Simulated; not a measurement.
Task: Cm+, 95 electrons, occupied as [Rn] 5f7 7s2. All-electron calculation, non-relativistic Kohn-Sham, PBEsol, spin-polarised, spherical densities, point nucleus; open shells are filled with parallel spins first (spin-orbit coupling, left out, can overturn this in heavy ions); relativity is left out, which matters for an element this heavy. Program: a radial shooting solver on a logarithmic mesh with Libxc functionals. Some entries of the table are withheld. Estimate them.

| orbital | occ. | eigenvalue (eV) | r(max) (bohr) |
|---|---|---|---|
| 1s down | 1 | -109729.0 | 0.01046 |
| 1s up | 1 | -109729.0 | 0.01046 |
| 2s up | 1 | -19206.05 | 0.05652 |
| 2s down | 1 | -19205.95 | 0.05652 |
| 2p up | 3 | -18611.05 | 0.04371 |
| 2p down | 3 | -18610.99 | 0.04371 |
| 3s up | 1 | -4915.447 | 0.1524 |
| 3s down | 1 | -4914.265 | 0.1524 |
| 3p up | 3 | -4621.334 | 0.1426 |
| 3p down | 3 | -4620.243 | 0.1426 |
| 3d up | 5 | -4071.260 | 0.1109 |
| 3d down | 5 | -4070.446 | 0.1109 |
| 4s up | 1 | -1274.202 | 0.3305 |
| 4s down | 1 | -1273.683 | 0.3305 |
| 4p up | 3 | -1136.391 | 0.3267 |
| 4p down | 3 | -1135.842 | 0.3268 |
| 4d up | 5 | -878.7512 | 0.3135 |
| 4d down | 5 | -878.1105 | 0.3135 |
| 4f up | 7 | -520.1030 | 0.2635 |
| 4f down | 7 | -519.1429 | 0.2636 |
| 5s up | 1 | -288.0969 | 0.6721 |
| 5s down | 1 | -284.0937 | 0.6707 |
| 5p up | 3 | -233.2796 | 0.6903 |
| 5p down | 3 | -229.1066 | 0.6887 |
| 5d up | 5 | -136.6249 | 0.7350 |
| 5d down | 5 | -132.1428 | 0.7327 |
| 6s up | 1 | -49.0147 | 1.428 |
| 6s down | 1 | -46.1687 | 1.445 |
| 6p up | 3 | -33.3354 | (1) |
| 6p down | 3 | -31.0954 | (2) |
| 5f up | 7 | -24.9380 | 0.8767 |
| 5f down | 0 | -20.5951 | 0.8746 |
| 7s up | 1 | (3) | 3.548 |
| 7s down | 1 | (4) | 3.634 |

Result: 
(1) 6p up r(max) (bohr): 1.556
(2) 6p down r(max) (bohr): 1.583
(3) 7s up eigenvalue (eV): -9.3040
(4) 7s down eigenvalue (eV): -9.0363

Timing: the calculation behind this took 0.25 s of wall time on one thread of Intel Xeon Platinum 8375C. The host was shared with other jobs.
